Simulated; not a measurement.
Reactions of CH$_{6}$BNSi (`[SiH3]C1BN1`).

Program: an electronic-structure code. Geometries: PBE0-D4/def2-TZVP. ΔE: electronic, gas phase. CCSD(T)/CBS adds triple-zeta CCSD(T) − MP2 to the extrapolated MP2 energy (def2 sets, frozen cores). This one scheme is used for every species. Double bonds are as drawn, so ΔE can hold a change between cis and trans. Functionals use def2-TZVPP. Elements past krypton have def2 core potentials. For Ga, Ge, I outer-core shells are correlated without core-valence functions, which leaves a few kJ/mol of doubt a bond. Scalar relativity is left out up to krypton. Each species was taken in one conformer, which may not be the lowest.

```csv
reaction,CCSD/CBS(def2) (kJ/mol),HF/CBS(def2) (kJ/mol),ωB97M-V (kJ/mol)
`[SiH3]C1BN1` + `OB(O)[SiH3]` → `OB([SiH3])O[SiH3]` + `B1CN1`,-107,-123,-104
`[SiH3]C1BN1` + `OBOCO` → `OCOB[SiH3]` + `OC1BN1`,217,228,215
`[SiH3]C1BN1` + H–F → `FC1BN1` + SiH₄,51,25,39
`[SiH3]C1BN1` + `N=C(O)F` → `O/C(F)=N/[SiH3]` + `B1CN1`,-55,-67,-54
`[SiH3]C1BN1` + `C=C(F)S` → `C=C(F)S[SiH3]` + `B1CN1`,-64,-64,-64
`[SiH3]C1BN1` + `[OH][GeH]([F])[F]` → `[F][GeH]([F])[O][SiH3]` + `B1CN1`,-106,-128,-100
`[SiH3]C1BN1` → `CN1B[SiH2]1`,-73,-67,-69
`[SiH3]C1BN1` + `[OH][GaH2]` → `[SiH3][O][GaH2]` + `B1CN1`,-109,-133,-104
`[SiH3]C1BN1` + `C=CI` → `[SiH3]/C=C/I` + `B1CN1`,-10,-11,-9
```

Task: Give the CCSD(T)/CBS values in the same order. (Estimate.)

Result: The calculation gave: -105, 215, 53, -54, -65, -102, -75, -105, -10 kJ/mol.

Largest T1 diagnostic: 0.015, for `[OH][GaH2]`.

Wall-clock times of runs on species here (2 to 12 atoms): PBE0-D4/def2-TZVPP single point (21 runs), 0.15 to 4 s each; wB97M-V/def2-TZVPP single point (21 runs), 0.55 to 66 s each; PBE0-D4/def2-TZVP relaxation (21 runs), 0.76 s to 2.5 min each; PBE0-D4/def2-TZVP vibrational analysis (16 runs), 1.2 s to 2.4 min each. They ran on 2 to 4 threads of various AMD EPYC, Arm Neoverse and Intel Xeon processors (where recorded). Some hosts were shared, and the program was a development build.
